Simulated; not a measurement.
A set of 12 reactions (atomization), with CCSD(T)/CBS values in kJ/mol:

```json
{"reaction": "`B[NH][GaH][F]` → B• + F• + Ga• + 4 H• + N•", "ΔE": "2712.1"}
{"reaction": "`C[AsH][AlH2]` → Al• + As• + C• + 6 H•", "ΔE": "2641.7"}
{"reaction": "`C/C(F)=C(\\F)C(F)(F)F` → 4 C• + 5 F• + 3 H•", "ΔE": "5056.1"}
{"reaction": "`C[CH2][SnH2][F]` → 2 C• + F• + 7 H• + Sn•", "ΔE": "3765.9"}
{"reaction": "`CBC(C)C` → B• + 4 C• + 11 H•", "ΔE": "6189.9"}
{"reaction": "`CC(O)C#N` → 3 C• + 5 H• + N• + O•", "ΔE": "4205.4"}
{"reaction": "`C1=[CH][InH][S]1` → 2 C• + 3 H• + In• + S•", "ΔE": "2398.2"}
{"reaction": "`CC#CC[SiH3]` → 4 C• + 8 H• + Si•", "ΔE": "5068.1"}
{"reaction": "`CCN(C)BCl` → B• + 3 C• + Cl• + 9 H• + N•", "ΔE": "5801.8"}
{"reaction": "`C[NH][GeH3]` → C• + Ge• + 7 H• + N•", "ΔE": "3207.0"}
{"reaction": "`Cl[SiH2]CI` → C• + Cl• + 4 H• + I• + Si•", "ΔE": "2522.1"}
{"reaction": "`FCC=C=S` → 3 C• + F• + 3 H• + S•", "ΔE": "3260.7"}
```

Computed with an electronic-structure code on PBE0-D4/def2-TZVP structures; ΔE is electronic, products minus reactants. CBS: MP2 limit from def2 TZ/QZ plus the TZ coupled-cluster correction, frozen cores. This one scheme is used for every species, atoms too. Functionals use def2-TZVPP. B3LYP here is the variant with VWN-RPA as its local correlation; programs differ in this. Open shells (•) are unrestricted, without spin–orbit coupling. Spin–orbit coupling would lower the free atoms: a little for Al, B, C, Cl, F, O, S, Si; clearly for Ga, Ge; strongly for I, In, Sn. def2 core potentials past Kr. For As, Ga, Ge, I, In, Sn outer-core shells are correlated without core-valence functions, so the limit isn't a true one: a few kJ/mol of doubt a bond, and 10 to 20 or more in all where bonds break to atoms. Scalar relativity is left out up to krypton. Each species was taken in one conformer, which may not be the lowest.

(1) Give the mean, mean absolute and largest difference (level minus CCSD(T)/CBS, kJ/mol) for: PBE-D4, r2SCAN-D4, B3LYP-D4, ωB97M-V, B2PLYP, PBE, HF/def2-TZVPP, MP2/def2-TZVPP, SCS-MP2/def2-TZVPP, CCSD(T)/def2-TZVPP, HF/def2-QZVPP, MP2/def2-QZVPP, SCS-MP2/def2-QZVPP, HF/CBS(def2). (Estimate.)

The largest T1 diagnostic in the set is 0.018, for Al• (customary mark 0.045).

CCSD(T)/CBS is a level of theory with its own doubt, and the functionals carry their triple-zeta basis error, so these figures describe this set and don't rank the functionals.

Answers

(1) Computed: 
| level | mean | mean absolute | largest |
| --- | --- | --- | --- |
| PBE-D4 | 86.5 | 86.5 | 261.3 |
| r2SCAN-D4 | 12.7 | 21.6 | 62.0 |
| B3LYP-D4 | -1.5 | 17.9 | -33.7 |
| ωB97M-V | 10.4 | 18.7 | 38.0 |
| B2PLYP | -38.9 | 38.9 | -67.9 |
| PBE | 66.2 | 73.2 | 237.1 |
| HF/def2-TZVPP | -1055.5 | 1055.5 | -1545.2 |
| MP2/def2-TZVPP | -33.4 | 47.5 | -82.7 |
| SCS-MP2/def2-TZVPP | -54.8 | 54.8 | -83.1 |
| CCSD(T)/def2-TZVPP | -95.2 | 95.2 | -135.7 |
| HF/def2-QZVPP | -1050.9 | 1050.9 | -1539.2 |
| MP2/def2-QZVPP | 22.8 | 42.0 | 149.1 |
| SCS-MP2/def2-QZVPP | 8.7 | 17.1 | 43.6 |
| HF/CBS(def2) | -1050.1 | 1050.1 | -1538.3 |

Wall times of runs on species here (7 to 16 atoms): PBE-D4/def2-TZVPP single point (12 runs), 1.6 to 20 s each on 2 to 4 threads, plus one NVIDIA H100 GPU for 2 of the runs; B3LYP-D4/def2-TZVPP single point (12 runs), 3 to 20 s each on 2 to 4 threads, plus one NVIDIA H100 GPU for 2 of the runs; B97M-V/def2-TZVPP single point (10 runs), 6 to 27 s each on 2 to 4 threads, plus one NVIDIA H100 GPU for one of the runs; wB97M-V/def2-TZVPP single point (12 runs), 7 to 35 s each on 2 to 4 threads, plus one NVIDIA H100 GPU for 2 of the runs; PBE0-D4/def2-TZVP relaxation (12 runs), 16 s to 2.2 min each on 2 to 4 threads, plus one NVIDIA H100 GPU for 3 of the runs; PBE0-D4/def2-TZVP vibrational analysis (10 runs), 89 s to 4.8 min each on 2 to 4 threads, plus one NVIDIA H100 GPU for 2 of the runs. They ran on various AMD EPYC, Arm Neoverse and Intel Xeon processors (where recorded). Some hosts and some GPUs were shared, and the program was a development build.
